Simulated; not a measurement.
Reaction (silylene formation by 1,1-elimination): `[SiH3]C([SiH3])(Cl)Cl` → `[SiH3]C(Cl)Cl` + `[SiH2]`

Computed with an electronic-structure code on PBE0-D4/def2-TZVP structures; ΔE is electronic, products minus reactants. CBS: MP2 limit from def2 TZ/QZ plus the TZ coupled-cluster correction, frozen cores. This one scheme is used for every species. Functionals use def2-TZVPP. B3LYP here is the variant with VWN-RPA as its local correlation; programs differ in this.

```tsv
level	ΔE (kJ/mol)	difference from CCSD(T)/CBS
r2SCAN-D4	252.2	17.3
B3LYP-D4	228.7	-6.2
ωB97X-V	241.3	6.4
ωB97M-V	229.2	-5.7
B2PLYP	224.1	-10.8
PBE	224.1	-10.8
PBE0	231.8	-3.1
B3LYP	207.1	-27.8
HF/def2-TZVPP	200.0	-34.9
MP2/def2-TZVPP	250.5	15.6
CCSD/def2-TZVPP	219.5	-15.4
CCSD(T)/def2-TZVPP	227.1	-7.8
HF/def2-QZVPP	200.7	-34.2
MP2/def2-QZVPP	255.2	20.3
HF/CBS(def2)	200.7	-34.2
CCSD/CBS(def2)	227.3	-7.6
CCSD(T)/CBS	234.9	0
```

Largest T1 diagnostic among the species: 0.014.

From PBE to PBE0 (25 % exact exchange), in def2-TZVPP and without D4, ΔE moves by +7.7 kJ/mol. In def2-TZVPP, CCSD(T) changes the Hartree–Fock value by +27.1 kJ/mol (the triples alone add +7.6 kJ/mol) and MP2 changes it by +50.6 kJ/mol. The D4 term adds +21.5 kJ/mol with B3LYP and +11.6 kJ/mol with PBE0; it sums over pairs of atoms, weighted by their polarisabilities, and B3LYP, whose exchange is more repulsive, gets the larger term.

CCSD(T)/CBS has its own doubt, a few kJ/mol and more with outer-core shells, so smaller differences from it don't rank the levels.

Wall times of runs on species here (3 to 11 atoms): CCSD(T)/def2-QZVPP single point, 2.1 s on 2 threads; r2SCAN-D4/def2-TZVPP single point (3 runs), 0.55 to 7 s each on 2 to 4 threads; PBE0-D4/def2-TZVP relaxation (3 runs), 1.3 to 35 s each on 2 to 4 threads; PBE0-D4/def2-TZVP vibrational analysis (2 runs), 0.9 to 85 s each on 2 threads. They ran on Arm Neoverse V1 or Intel Xeon 6975P-C (where recorded). Some hosts were shared with other jobs. The program was a development build.
